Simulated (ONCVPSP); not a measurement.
## Configuration tests for Bk (ONCV)

* Element: berkelium (Bk)
* Generator: ONCVPSP 4.0.1
* Type: optimised norm-conserving Vanderbilt (ONCV)
* Functional: PBE
* Relativity: scalar-relativistic
* Frozen core: [Xe] 4f14 5d10
* Valence charge: 19
* Reference configuration: 5f9 6s2 6p6 7s2
* Partial waves: 6s+7s: rc 2.35 bohr, ncon 3, nbas 6, qcut 5.2 1/bohr, 2 projectors; 6p: rc 1.90 bohr, ncon 3, nbas 7, qcut 3.8 1/bohr, 2 projectors, debl 2.4 Ha; d scattering state at 0.36 Ha: rc 1.85 bohr, ncon 4, nbas 7, qcut 4.9 1/bohr, 1 projector; 5f: rc 1.20 bohr, ncon 3, nbas 8, qcut 16 1/bohr, 2 projectors, debl 2.7 Ha
* Local potential: polynomial inside 0.80 bohr (lpopt 2, dvloc0 1 Ha)
* Core correction: Teter function, fcfact 2.75, rcfact 1.8

In the d channel the program set the typed energies aside and used 0.050 Ha.

Energies are relative to the spin-unpolarised reference configuration 5f9 6s2 6p6 7s2; without spin polarisation the order of configurations can differ from experiment. Not all tests gave a result: 1 of 4 tests not solved or not reliable.

```tsv
valence configuration	charge	ΔE all-electron (eV)	error AE − PS (meV)
5f9 6s2 6p6 7s1	+1	6.525	-7.2
5f9 6s2 6p6 7s0	+2	18.704	-33
5f8 6s2 6p6 6d1 7s1	+1	11.469	-4.5
```

Note: ghosts flagged at negative energy: s at -198.6 eV, p at -30.4 eV, d at -31.3 eV; no localised positive-energy state flagged. A true bound ghost makes a file unfit for plane-wave use.

Timing: the ONCVPSP run behind this took 8.7 s on one thread (processor not recorded).
